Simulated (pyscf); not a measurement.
`[CH3][Sn]=[O]` [doublet] → `[CH2]=[Sn][OH]` [doublet], a hydrogen shift (doublet surface; C–H broken, H–O formed). PySCF, gas phase, ωB97X-D3(BJ)/def2-SVP geometries. MP2 and CC: frozen core, UHF for open shells. ΔMP2 is the change of the MP2 total energy from the triple- to the quadruple-zeta basis. Energies in kJ/mol from the reactant's lowest structure found, which keeps one small imaginary frequency (19 cm⁻¹).

Small-basis levels: PySCF, no dispersion term, spherical d functions. Open shells are spin-unrestricted. 

### Question
In single points B3LYP/LANL2DZ puts the saddle at 113.1 kJ/mol and the reaction energy at -11.0 kJ/mol. Should these be trusted to within a few kcal/mol? Compare with CCSD(T)/def2-TZVPP + ΔMP2(QZVPP).

### Answer
CCSD(T)/def2-TZVPP + ΔMP2(QZVPP) gives ΔE‡ = 96.6 kJ/mol and ΔE = -45.7 kJ/mol. B3LYP/LANL2DZ lies 16.4 kJ/mol over it in the barrier and 34.7 kJ/mol over it in the reaction energy, so on this step it does not hold to within 12.6 kJ/mol. CCSD(T)/def2-TZVPP + ΔMP2(QZVPP) has limits of its own. One saddle was located; it need not be the lowest between these sides. The CCSD(T) − MP2 part came from the unnamed code, without density fitting, on the same reference. The frozen core leaves the outer d or s,p core shells of the metals and heavy elements correlated in the MP2 and CC values, and def2-TZVPP describes them poorly, which can shift differences by a few kcal/mol. In the def2 basis sets tin carries the def2 core potential, in LANL2DZ that set's own, both without spin-orbit coupling.
